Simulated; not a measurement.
Z-matrix (Å, degrees):
```
Si
N 1 1.735
Br 1 2.213 2 108.0
H 1 1.489 2 112.6 3 118.7
H 1 1.478 2 108.7 3 -117.3
C 2 1.259 1 122.8 3 -115.2
H 6 1.102 2 124.3 1 0.3
H 6 1.096 2 120.1 1 -179.7
```

The species carries charge 0 and has multiplicity 1.

Question: List the r2SCAN/def2-TZVPP orbital energies in eV (the Gaussian-basis code of the program). (Best estimate.)

Answer: The calculation gave: Occupied: -13121.90, -1792.25, -1695.13, -1525.88, -1525.83, -1525.83, -385.51, -275.08, -234.78, -175.00, -174.81, -174.80, -142.59, -97.50, -97.43, -97.40, -68.84, -68.79, -68.78, -68.64, -68.64, -24.10, -20.20, -16.48, -13.93, -12.13, -11.20, -10.07, -9.38, -8.79, -7.66, -7.45, -6.45. Lowest empty: -2.32, -0.18, 0.30, 1.18, 1.49, 2.09, 3.13, 3.74.
